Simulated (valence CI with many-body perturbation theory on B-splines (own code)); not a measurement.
Sensitivity of CI+MBPT for Md⁷⁰⁺

Calculated by relativistic CI+MBPT: three valence electrons over a frozen Dirac-Fock core [Ar] 3d10, radial functions for each j: 6 s, 6 p, 5 d, 3 f, 1 g, with the one-electron correlation potential Σ1, the two-electron term Σ2, the three-electron term Σ3, Breit, model QED; selected CI, second order for the rest, scaled by the run's own slope (own B-spline code, finite nucleus).

No measured spectrum was set against this ion. As an estimate, large intervals hold to a few tenths of a per cent, small ones and those within an open d or f shell to about a per cent.

The reference run has the lowest level (4s^2 4p1/2) J=1/2 and an ionisation energy of 5683.78 eV. Its largest variational space holds 3010 state functions.

Levels are named by their leading jj configuration (3d3/2^4 stands for four electrons in 3d with j = 3/2), which in mixed levels can hold well under half, so a name can repeat and another be missing. Letters in brackets count levels of one name in rising energy.

| Level | Reference (cm⁻¹) | Shift (cm⁻¹) |
| --- | --- | --- |
| (4s 4p1/2^2) J=1/2 | 1422560 | -165 |
| (4s^2 4p3/2) J=3/2 | 4271250 | -353 |
| (4s 4p1/2 4p3/2) J=3/2 [a] | 5510160 | -1131 |
| (4s 4p1/2 4p3/2) J=5/2 | 5622600 | -679 |
| (4s 4p1/2 4p3/2) J=3/2 [b] | 5765100 | -331 |
| (4s 4p1/2 4p3/2) J=1/2 | 5787590 | -316 |
| (4s^2 4d3/2) J=3/2 | 6399420 | +405 |
| (4p1/2^2 4p3/2) J=3/2 | 7178610 | -830 |
| (4s^2 4d5/2) J=5/2 | 7212000 | +171 |
| (4s 4p1/2 4d3/2) J=3/2 [a] | 7529510 | -998 |
| (4s 4p1/2 4d3/2) J=5/2 | 7637730 | -502 |
| (4s 4p1/2 4d3/2) J=1/2 | 7801220 | +157 |

The ionisation energy moves by -0.23 eV.

Which of these changes was made?
A. shift of the energy in Σ1 (hartree) 0 → -44.408
B. averaging of valence orbitals over low configurations on → off
C. correlating orbitals by l 3 3 3 2 1 → 2 2 1 1 0; natural orbitals for correlation on → off
D. lowest core n in screening and Σ2 1 → 3

C. correlating orbitals by l 3 3 3 2 1 → 2 2 1 1 0; natural orbitals for correlation on → off.

Timing: 5 timed runs behind this took 27 to 36 s of wall time each (median 34 s), on one thread of Arm Neoverse N1. The hosts were shared with other jobs, which can slow a run.
